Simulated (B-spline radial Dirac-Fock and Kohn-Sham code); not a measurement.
# Ionisation of each subshell: Ac⁹⁺

System: the Ac⁹⁺ ion, configuration [Xe] 4f14 5d10 6s2; nuclear rms radius 5.6697 fm (A = 227).

The computed values come from a radial B-spline solver: Dirac-Fock ΔSCF + Breit + QED. No correlation. Energies are counted from the vacuum level.

All terms are in eV, carry their sign (relaxation lowers the binding energy) and add up to the binding energy; ⟨r⟩ is the mean radius of the orbital in the initial state.

```tsv
subshell	−ε (Koopmans)	relaxation	Breit	self-energy	vacuum polarisation	binding energy	⟨r⟩ (bohr)
1s	107631.2	-97.18	-427.53	-298.75	71.17	106878.9	0.014
2s	20123.4	-56.53	-52.07	-47.72	10.89	19978.0	0.059
2p1/2	19358.4	-62.11	-86.17	-3.40	1.11	19207.9	0.048
2p3/2	16104.4	-56.66	-47.22	-4.27	-0.34	15995.9	0.058
3s	5182.8	-30.03	-10.11	-11.19	2.53	5134.0	0.154
3p1/2	4836.8	-31.54	-17.16	-1.06	0.28	4787.3	0.146
3p3/2	4085.6	-28.55	-8.72	-1.10	-0.11	4047.1	0.163
3d3/2	3535.4	-32.10	-7.51	0.75	-0.12	3496.4	0.141
3d5/2	3381.7	-31.10	-4.91	0.35	-0.11	3345.9	0.146
4s	1415.8	-11.52	-2.24	-2.92	0.66	1399.8	0.337
4p1/2	1260.5	-11.64	-3.92	-0.21	0.06	1244.7	0.337
4p3/2	1065.5	-10.09	-1.70	-0.22	-0.04	1053.4	0.371
4d3/2	815.7	-10.27	-1.18	0.23	-0.04	804.4	0.370
4d5/2	779.3	-9.80	-0.57	0.14	-0.04	769.0	0.380
4f5/2	450.4	-10.40	0.06	0.20	-0.03	440.2	0.375
4f7/2	441.3	-10.16	0.33	0.16	-0.03	431.6	0.380
5s	403.2	-2.57	-0.47	-0.67	0.15	399.6	0.718
5p1/2	341.9	-2.41	-0.79	-0.02	0.01	338.7	0.751
5p3/2	298.0	-1.91	-0.29	-0.02	-0.01	295.7	0.824
5d3/2	204.9	-1.54	-0.13	0.07	-0.01	203.3	0.923
5d5/2	198.3	-1.40	-0.02	0.05	-0.01	197.0	0.950
6s	144.5	-0.30	-0.11	-0.17	0.04	144.0	1.481
```

For the deepest level, K (1s), the Breit terms make up -0.400 % of the binding energy, QED -0.213 % and orbital relaxation -0.091 %.

Spin-orbit splittings: 2p 3212.0 eV, 3p 740.2 eV, 3d 150.5 eV, 4p 191.3 eV, 4d 35.46 eV, 4f 8.59 eV, 5p 43.01 eV, 5d 6.36 eV.

Going to the tabulated ground configuration of the next ion removes an electron from P1 (6s), computed at 144.0 eV. NIST lists 143.9 ± 2.2 eV as the ionisation energy of this species (theoretical), -0.09 eV from the computed value, within the stated uncertainty.
